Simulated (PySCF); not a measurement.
Species: C₅H₁₀Ga (charge -1).
Cartesian coordinates in Å at the PBE0-D3(BJ)/def2-SVP level; atoms count from 1:
```
atom  x, y, z in Å
C1     2.6423   -0.7744   -0.0868
C2     2.2537    0.4925    0.1205
Ga3    0.4127    1.0982    0.7348
C4    -0.9863    0.3839   -0.5428
C5    -1.4648   -1.0409   -0.4196
C6    -2.3873    0.0892   -0.0697
H7     1.9595   -1.6192    0.0842
H8     3.6494   -1.0558   -0.4388
H9     3.0281    1.2525   -0.0899
H10    0.0506    0.4499    2.1810
H11    0.3931    2.7208    0.7877
H12   -0.9412    0.7400   -1.5817
H13   -1.6898   -1.6193   -1.3250
H14   -1.0613   -1.6518    0.3971
H15   -2.6214    0.2595    0.9884
H16   -3.2372    0.2748   -0.7395
```

Computed at PBE0/pcSseg-1 (PySCF, non-relativistic), with Q(69Ga) = 0.171 b: Ga3, 69Ga (I = 3/2): χzz = -6.765 MHz, η = 0.103.

Task: Where would the pure quadrupole (NQR) lines of 69Ga at Ga3 fall for the rigid, isolated species?

Result: From ν = (|χ|/2)√(1 + η²/3): ν = 3.388 MHz (gallium bonded to 2 C and 2 H).

In a crystal, neighbours and librations shift these lines. The calculation is non-relativistic, for gallium too. The pcSseg-1 basis has no diffuse functions, a weakness for an anion. With a basis this small, the couplings can be 20 % off.

One conformer stands for the species.

Cost: the PBE0/pcSseg-1 NMR shielding run behind this (16 atoms in its input) needed 33 s (wall time) on one thread (processor not recorded).
